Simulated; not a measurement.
Reactions of `C[CH]([AlH2])[AlH][SiH3]`.

Gas-phase electronic energies from the program, PBE0-D4/def2-TZVP geometries. CBS: MP2 limit from def2 TZ/QZ plus the TZ coupled-cluster correction, frozen cores. This one scheme is used for every species. Functionals use def2-TZVPP. For Br outer-core shells are correlated without core-valence functions, which leaves a few kJ/mol of doubt a bond. Scalar relativity is left out up to krypton. Each species was taken in one conformer, which may not be the lowest. Close contacts that the SMILES don't draw, and that count in the energies: S···Al 2.50 Å in `[AlH2][O]CS[SiH3]`; O···Al 2.06 Å in `C[CH]([AlH2])OC=O`.

| reaction | CCSD(T)/CBS(def2) (eV) |
| --- | --- |
| `C[CH]([AlH2])[AlH][SiH3]` + `C=N` → `C=[N][AlH][SiH3]` + `C[CH2][AlH2]` | -0.69 |
| `C[CH]([AlH2])[AlH][SiH3]` + `[SiH3]N[SiH3]` → `[AlH2][N]([SiH3])[SiH3]` + `C[CH2][AlH][SiH3]` | ? |
| `C[CH]([AlH2])[AlH][SiH3]` + `C#C[SiH2]CO` → `C#C[SiH2][AlH][SiH3]` + `C[CH]([AlH2])CO` | 0.15 |
| `C[CH]([AlH2])[AlH][SiH3]` + `CC(C)N` → `CC(C)[NH][AlH2]` + `C[CH2][AlH][SiH3]` | ? |
| `C[CH]([AlH2])[AlH][SiH3]` + `C=CCO` → `C=CC[O][AlH2]` + `C[CH2][AlH][SiH3]` | -1.28 |
| `C[CH]([AlH2])[AlH][SiH3]` + `OCS[SiH3]` → `[AlH2][O]CS[SiH3]` + `C[CH2][AlH][SiH3]` | -1.53 |
| `C[CH]([AlH2])[AlH][SiH3]` + `O=CO` → `C[CH]([AlH2])OC=O` + `[AlH2][SiH3]` | 0.97 |
| `C[CH]([AlH2])[AlH][SiH3]` + HBr → `[AlH2][Br]` + `C[CH2][AlH][SiH3]` | -1.62 |
| `C[CH]([AlH2])[AlH][SiH3]` + `OC[SiH2][SiH3]` → `[AlH2][O]C[SiH2][SiH3]` + `C[CH2][AlH][SiH3]` | -1.33 |
| `C[CH]([AlH2])[AlH][SiH3]` + H₂O → `[OH][AlH][SiH3]` + `C[CH2][AlH2]` | ? |

(1) Fill in the missing values. (An estimate is asked.)

Largest T1 diagnostic: 0.016, for `O=CO`.

## Answers

(1) Computed: `C[CH]([AlH2])[AlH][SiH3]` + `[SiH3]N[SiH3]` → `[AlH2][N]([SiH3])[SiH3]` + `C[CH2][AlH][SiH3]`: -0.99 eV; `C[CH]([AlH2])[AlH][SiH3]` + `CC(C)N` → `CC(C)[NH][AlH2]` + `C[CH2][AlH][SiH3]`: -0.89 eV; `C[CH]([AlH2])[AlH][SiH3]` + H₂O → `[OH][AlH][SiH3]` + `C[CH2][AlH2]`: -1.28 eV.

Wall times of runs on species here (2 to 15 atoms): PBE0-D4/def2-TZVPP single point (25 runs), 0.2 to 7.5 s each on 2 to 4 threads; PBE0-D4/def2-TZVP relaxation (25 runs), 0.8 s to 3.9 min each on 2 to 4 threads; CCSD(T)/def2-TZVPP single point (25 runs), 0.3 s to 23 min each on 2 to 4 threads, plus one NVIDIA H100 GPU for one of the runs; PBE0-D4/def2-TZVP vibrational analysis (17 runs), 0.8 s to 4.3 min each on 2 to 4 threads. They ran on various AMD EPYC, Arm Neoverse and Intel Xeon processors (where recorded). Some hosts and some GPUs were shared, so the times are rough. The program was a development build.
